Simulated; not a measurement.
`[CH3][Zn][CH2]F` + `B[SiH2][SiH3]` → `B[SiH2][SiH2]CF` + `[CH3][ZnH]`  (formal exchange of groups at a C–Zn bond)

Computed with an electronic-structure code on PBE0-D4/def2-TZVP structures; ΔE is electronic, products minus reactants. CCSD(T)/CBS adds triple-zeta CCSD(T) − MP2 to the extrapolated MP2 energy (def2 sets, frozen cores). DFT in def2-TZVPP. Scalar relativity is left out up to krypton. One conformer a species, not always the lowest. Close contacts that the SMILES don't draw, and that count in the energies: F···B 1.84 Å in `B[SiH2][SiH2]CF`.

Is it downhill or uphill in electronic energy at CCSD(T)/CBS, and by how much? (Estimate.)

Computed: Downhill: ΔE = -4.9 kcal/mol.

What do these levels give: PBE-D4, r2SCAN-D4, PBE0-D4, ωB97M-V, B2PLYP, PBE, r2SCAN, MP2/def2-TZVPP, CCSD/def2-TZVPP, CCSD(T)/def2-TZVPP, SCS-MP2/def2-QZVPP, CCSD/CBS(def2)? (Estimate.)

The program gave: PBE-D4 -6.7, r2SCAN-D4 -6.8, PBE0-D4 -6.4, ωB97M-V -7.5, B2PLYP -4.0, PBE -5.1, r2SCAN -6.4, MP2/def2-TZVPP -5.6, CCSD/def2-TZVPP -4.3, CCSD(T)/def2-TZVPP -5.5, SCS-MP2/def2-QZVPP -3.7, CCSD/CBS(def2) -3.6 kcal/mol.

Largest T1 diagnostic among the species: 0.014.

The D4 term adds −2.6 kcal/mol with B3LYP and −1.4 kcal/mol with PBE0; it sums over pairs of atoms, weighted by their polarisabilities, and B3LYP, whose exchange is more repulsive, gets the larger term. In def2-TZVPP, CCSD(T) changes the Hartree–Fock value by −6.4 kcal/mol (the triples alone add −1.3 kcal/mol) and MP2 changes it by −6.4 kcal/mol.

B3LYP here is the variant with VWN-RPA as its local correlation; programs differ in this.

Wall times of runs on species here (6 to 13 atoms): PBE-D4/def2-TZVPP single point (4 runs), 0.9 to 3.2 s each; B97M-V/def2-TZVPP single point (2 runs), 3.1 to 13 s each; PBE0-D4/def2-TZVP relaxation (4 runs), 3.7 to 41 s each; CCSD(T)/def2-TZVPP single point (2 runs), 53 s to 3.2 min each. They ran on 2 to 4 threads of various Arm Neoverse and Intel Xeon processors. The hosts were shared with other jobs. The program was a development build.
